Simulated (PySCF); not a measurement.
Intended: O₂S, charge +1, doublet, at a GFN2-xTB geometry (a state made from the parent by changing its charge; the spin is typed, not shown lowest), TPSS/def2-SVP in PySCF.

Here is a job for PySCF.
```python
from pyscf import gto, scf, dft

mol = gto.M(
    atom='''
S     0.011647   -0.003457    0.315727
O    -0.031562    1.262969   -0.301200
O     0.008268   -1.256054   -0.330254
''',
    basis='def2-svp',
    charge=1,
    spin=1,
    verbose=4,
)

mf = dft.UKS(mol)
mf0 = mf
mf = mf0.density_fit(auxbasis='def2-universal-jkfit')
mf0.xc = 'tpss'
mf.kernel()
mf.analyze()
```

What the program printed (banner, timings and long lists left out):

```
PySCF version 2.14.0

[INPUT] verbose = 4
[INPUT] num. atoms = 3
[INPUT] num. electrons = 31
[INPUT] charge = 1
[INPUT] spin (= nelec alpha-beta = 2S) = 1
[INPUT] symmetry False subgroup None
[INPUT] Mole.unit = angstrom
[INPUT] Symbol           X                Y                Z      unit          X                Y                Z       unit  Magmom
[...]
nuclear repulsion = 109.563112599884
number of shells = 20
number of NR pGTOs = 84
number of NR cGTOs = 46
basis = def2-svp
ecp = {}

******** <class 'pyscf.df.df_jk.DFUKS'> ********
method = DFUKS
initial guess = minao
damping factor = 0
level_shift factor = 0
DIIS = <class 'pyscf.scf.diis.CDIIS'>
diis_start_cycle = 1
diis_space = 8
diis_damp = 0
SCF conv_tol = 1e-09
SCF conv_tol_grad = None
SCF max_cycles = 50
direct_scf = False
number electrons alpha = 16  beta = 15
XC library pyscf.dft.libxc version 7.1.2
    S. Lehtola, C. Steigemann, M. J. T. Oliveira, and M. A. L. Marques,  SoftwareX 7, 1–5 (2018)
XC functionals = LDA,VWN
    P. A. M. Dirac,  Math. Proc. Cambridge Philos. Soc. 26, 376 (1930)
    F. Bloch,  Z. Phys. 57, 545 (1929)
    S. H. Vosko, L. Wilk, and M. Nusair,  Can. J. Phys. 58, 1200 (1980)
radial grids:
    Treutler-Ahlrichs [JCP 102, 346 (1995); DOI:10.1063/1.469408] (M4) radial grids

becke partition: Becke, JCP 88, 2547 (1988); DOI:10.1063/1.454033
pruning grids: <function nwchem_prune>
grids dens level: 3
symmetrized grids: False
atomic radii adjust function: <function treutler_atomic_radii_adjust>
small_rho_cutoff = 0
Set gradient conv threshold to 3.16228e-05
tot grids = 47048
init E= -546.682230837615

cycle= 1 E= -545.230543607371  delta_E= 1.45  |g|= 0.758  |ddm|= 1.89
cycle= 2 E= -543.763152956707  delta_E= 1.47  |g|= 2.01  |ddm|= 2.19
cycle= 3 E= -545.489975977401  delta_E= -1.73  |g|= 0.105  |ddm|= 1.56
cycle= 4 E= -545.494179909276  delta_E= -0.0042  |g|= 0.0317  |ddm|= 0.0937
cycle= 5 E= -545.494644215452  delta_E= -0.000464  |g|= 0.00638  |ddm|= 0.0259
cycle= 6 E= -545.494656907676  delta_E= -1.27e-05  |g|= 0.00391  |ddm|= 0.00653
cycle= 7 E= -545.494660209724  delta_E= -3.3e-06  |g|= 0.00274  |ddm|= 0.00484
cycle= 8 E= -545.494663427829  delta_E= -3.22e-06  |g|= 0.000174  |ddm|= 0.00213
cycle= 9 E= -545.494663442945  delta_E= -1.51e-08  |g|= 6.22e-05  |ddm|= 0.000217
cycle= 10 E= -545.494663445058  delta_E= -2.11e-09  |g|= 5.54e-06  |ddm|= 8.11e-05
cycle= 11 E= -545.494663445076  delta_E= -1.8e-11  |g|= 1.06e-06  |ddm|= 9.57e-06
[...]
converged SCF energy = -545.494663445077  <S^2> = 0.75115956  2S+1 = 2.0011592
Total Energy =                        -545.494663445076867
[...]

 ** Mulliken spin pop alpha/beta on meta-lowdin orthogonal AOs **
 ** Mulliken Spin Density (per AO)  **
spin_pop of  0 S 1s        0.00000
spin_pop of  0 S 2s        0.00003
spin_pop of  0 S 3s        0.19035
spin_pop of  0 S 4s        0.00926
spin_pop of  0 S 2px      -0.00001
spin_pop of  0 S 2py      -0.00000
spin_pop of  0 S 2pz       0.00001
spin_pop of  0 S 3px      -0.00114
spin_pop of  0 S 3py      -0.01457
spin_pop of  0 S 3pz       0.10505
spin_pop of  0 S 4px       0.00024
spin_pop of  0 S 4py      -0.00014
spin_pop of  0 S 4pz       0.00373
spin_pop of  0 S 3dxy     -0.00055
spin_pop of  0 S 3dyz     -0.00075
spin_pop of  0 S 3dz^2     0.00663
spin_pop of  0 S 3dxz     -0.00088
spin_pop of  0 S 3dx2-y2    0.01464
spin_pop of  1 O 1s       -0.00000
spin_pop of  1 O 2s        0.00013
spin_pop of  1 O 3s       -0.00036
spin_pop of  1 O 2px       0.00157
spin_pop of  1 O 2py       0.02362
spin_pop of  1 O 2pz       0.31570
spin_pop of  1 O 3px       0.00023
spin_pop of  1 O 3py       0.00073
spin_pop of  1 O 3pz       0.00059
spin_pop of  1 O 3dxy     -0.00002
spin_pop of  1 O 3dyz      0.00156
spin_pop of  1 O 3dz^2     0.00003
spin_pop of  1 O 3dxz      0.00000
spin_pop of  1 O 3dx2-y2    0.00027
spin_pop of  2 O 1s       -0.00000
spin_pop of  2 O 2s        0.00013
spin_pop of  2 O 3s       -0.00036
spin_pop of  2 O 2px       0.00139
spin_pop of  2 O 2py       0.02015
spin_pop of  2 O 2pz       0.31935
spin_pop of  2 O 3px       0.00023
spin_pop of  2 O 3py       0.00073
spin_pop of  2 O 3pz       0.00059
spin_pop of  2 O 3dxy     -0.00002
spin_pop of  2 O 3dyz      0.00156
spin_pop of  2 O 3dz^2     0.00006
spin_pop of  2 O 3dxz     -0.00000
spin_pop of  2 O 3dx2-y2    0.00024
 ** Mulliken Spin Density (per atom)  **
spin density of  0 S =      0.31191
spin density of  1 O =      0.34404
spin density of  2 O =      0.34404
 ** Mulliken pop alpha/beta on meta-lowdin orthogonal AOs **
 ** Mulliken pop       alpha | beta **
In total            16.00000 | 15.00000
 ** Mulliken atomic charges   ( Nelec_alpha | Nelec_beta ) **
charge of  0S =      1.56509  (     7.37341      7.06150 )
charge of  1O =     -0.28254  (     4.31329      3.96925 )
charge of  2O =     -0.28254  (     4.31329      3.96925 )

WARN: System has nonzero charge 1; the dipole moment is origin-dependent.
Location of origin: [0. 0. 0.]

Dipole moment(X, Y, Z, Debye):  0.05207, -0.01545,  1.41150
```

Q: What went wrong, and how is it mended?

A: xc was set on the first object after density_fit() had made a second one. The run ends without an error, but with the wrong result: -545.49466 Eh against -547.95067 Eh for the correct input (2.46 Eh). Signs: functional in use LDA,VWN in place of tpss. Mend: set xc ahead of density_fit(), or leave density fitting out, as in the corrected input below, which gave the TPSS energy quoted.
```diff
 mf = dft.UKS(mol)
-mf0 = mf
-mf = mf0.density_fit(auxbasis='def2-universal-jkfit')
-mf0.xc = 'tpss'
+mf.xc = 'tpss'
 mf.kernel()
```
